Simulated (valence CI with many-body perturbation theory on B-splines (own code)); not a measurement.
Results of a calculation; reference values are marked as such.
# Th LVIII: what the settings do

Method: configuration interaction combined with many-body perturbation theory (CI+MBPT): five valence electrons over a frozen Dirac-Fock core [Ar] 3d10, radial functions for each j: 6 s, 6 p, 5 d, 3 f, 1 g, with the one-electron correlation potential Σ1 (screened to all orders), the two-electron term Σ2, the three-electron term Σ3, Breit, model QED; selected single and double excitations, second order for the rest, scaled by the run's own slope (own B-spline code, finite nucleus).

No measured spectrum was set against this ion. As an estimate, large intervals hold to a few tenths of a per cent, small ones and those within an open d or f shell to about a per cent. Among the levels kept, up to 390 cm⁻¹ of a level comes from second order outside the variational space, and about a tenth of that is noise between levels of different J, which matters for small intervals.

The reference run has the lowest level (4s^2 4p1/2^2 4p3/2) J=3/2 and an ionisation energy of 3595.54 eV. Its largest variational space holds 9997 state functions.

Levels are named by their leading jj configuration (3d3/2^4 stands for four electrons in 3d with j = 3/2), which in mixed levels can hold well under half, so a name can repeat and another be missing. Letters in brackets count levels of one name in rising energy.

Changed runs:
A. logarithmic knot step 0.27 → 0.33
B. highest l with Σ1, explicit Σ2 and valence Breit (higher l get mean screening factors) 3 → 2
C. highest l with Σ1, explicit Σ2 and valence Breit (higher l get mean screening factors) 3 → 0
D. scale of Σ1 1 → 0 (bad on purpose)

Excitation energies of the reference run in cm⁻¹, and shifts in cm⁻¹:

```tsv
Level	Reference	A	B	C	D
(4s^2 4p1/2^2 4d3/2) J=3/2	1714540	-2.0	+210	+2116	+2734
(4s^2 4p1/2 4p3/2^2) J=3/2	2145390	-0.6	-52	-3435	-3571
(4s^2 4p1/2 4p3/2^2) J=5/2	2202420	-0.6	-45	-1740	-3571
(4s^2 4p1/2^2 4d5/2) J=5/2	2248440	-2.7	+199	+5843	+1316
(4s^2 4p1/2 4p3/2^2) J=1/2	2276410	-0.2	+18	-2123	-3581
(4s 4p1/2^2 4p3/2^2) J=5/2	3298380	-5.8	-51	-6717	-2144
(4s 4p1/2^2 4p3/2^2) J=1/2	3462020	-5.3	+19	-4686	-2151
(4s 4p1/2^2 4p3/2^2) J=3/2	3477870	-5.5	-3.5	-1698	-2090
(4s^2 4p1/2 4p3/2 4d3/2) J=5/2 [a]	3848530	-2.6	+168	-298	-830
(4s^2 4p1/2 4p3/2 4d3/2) J=3/2 [a]	3857190	-2.6	+158	-114	-852
(4s^2 4p1/2 4p3/2 4d3/2) J=1/2 [a]	3857730	-2.6	+168	-1239	-842
(4s^2 4p1/2 4p3/2 4d3/2) J=7/2	3908530	-2.5	+182	+1247	-844
Ionisation energy (eV)	3595.54	-0.0015	-0.0073	+9.78	-1.67
```

Run times: 5 timed runs behind this took 40 to 61 s of wall time each (median 56 s), on one thread of Arm Neoverse N1. The hosts were shared with other jobs, which can slow a run.
